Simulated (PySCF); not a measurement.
Members of one series of related molecules.

All values: CAM-B3LYP/def2-SVPD (PySCF) at PBE0-D3(BJ)/def2-SVP geometries, gas phase, one conformer each. Core orbitals are frozen in the response; Δα² is half the sum of the squared differences of the principal polarisabilities. Atoms past krypton carry effective core potentials. The calculation is non-relativistic apart from the core potentials, for bromine too.

(1) Rank by HOMO–LUMO gap, lowest first.
A. `F[P](F)(F)->[Ag][Br]` (Ag(PF3)Br)
B. `[F][Ag]<-[P](F)(F)F` (Ag(PF3)F)
C. `[OH][Ag]<-[P](F)(F)F` (Ag(PF3)(OH))
D. `F[P](F)(F)->[Ag][I]` (Ag(PF3)I)
E. `F[P](F)(F)->[Ag][Cl]` (Ag(PF3)Cl)
F. `N#[C][Ag]<-[P](F)(F)F` (Ag(PF3)(CN))

(2) Rank by dipole moment, lowest first.
A. Ag(PF3)(OH), `[OH][Ag]<-[P](F)(F)F`
B. Ag(PF3)(CN), `N#[C][Ag]<-[P](F)(F)F`
C. Ag(PF3)H, `[H][Ag]<-[P](F)(F)F`
D. Ag(PF3)F, `[F][Ag]<-[P](F)(F)F`
E. Ag(PF3)Cl, `F[P](F)(F)->[Ag][Cl]`

(3) Rank by polarisability anisotropy Δα, lowest first.
A. `F[P](F)(F)->[Ag][Br]` (Ag(PF3)Br)
B. `[H][Ag]<-[P](F)(F)F` (Ag(PF3)H)
C. `[F][Ag]<-[P](F)(F)F` (Ag(PF3)F)
D. `[OH][Ag]<-[P](F)(F)F` (Ag(PF3)(OH))
E. `N#[C][Ag]<-[P](F)(F)F` (Ag(PF3)(CN))
F. `F[P](F)(F)->[Ag][I]` (Ag(PF3)I)

Results:

(1) D (6.79 eV), A (7.39 eV), C (7.62 eV), E (7.89 eV), F (8.47 eV), B (8.97 eV).

(2) C (3.25 D), A (4.15 D), D (5.39 D), E (5.70 D), B (7.87 D).

(3) B (2.70 Å³), C (2.97 Å³), D (4.08 Å³), E (5.84 Å³), A (6.82 Å³), F (8.60 Å³).

All values together:

```csv
SMILES,formula,μ (D),HOMO (eV),LUMO (eV),α (Å³),Δα (Å³),electrons,α per electron (Å³),ΔSCF removal energy (eV)
F[P](F)(F)->[Ag][Br],AgBrF3P,5.59,-8.60,-1.21,11.39,6.82,124,0.092,9.63
F[P](F)(F)->[Ag][Cl],AgClF3P,5.70,-9.09,-1.21,9.95,5.62,106,0.094,10.16
[H][Ag]<-[P](F)(F)F,AgF3HP,3.25,-8.24,-0.91,8.74,2.70,90,0.097,9.23
[OH][Ag]<-[P](F)(F)F,AgF3HOP,4.15,-8.56,-0.94,8.58,4.08,98,0.088,9.43
[F][Ag]<-[P](F)(F)F,AgF4P,5.39,-10.06,-1.09,7.37,2.97,98,0.075,11.04
N#[C][Ag]<-[P](F)(F)F,CAgF3NP,7.87,-9.98,-1.51,9.63,5.84,102,0.094,–
F[P](F)(F)->[Ag][I],AgF3IP,5.36,-7.99,-1.20,13.81,8.60,142,0.097,8.93
```

A dash marks a removal energy that wasn't run or isn't settled.

**Question.** By how much does the ΔSCF value exceed −ε(HOMO) over the species that have both?

**Answer.** By 0.86 to 1.07 eV, 0.98 eV on average, over 6 species.

Timing: 7 timed runs behind this (TDDFT CAM-B3LYP/def2-SVPD; inputs of 6 to 7 atoms) took 40 s to 2.3 min of wall time each (median 96 s), on one thread (processor not recorded).
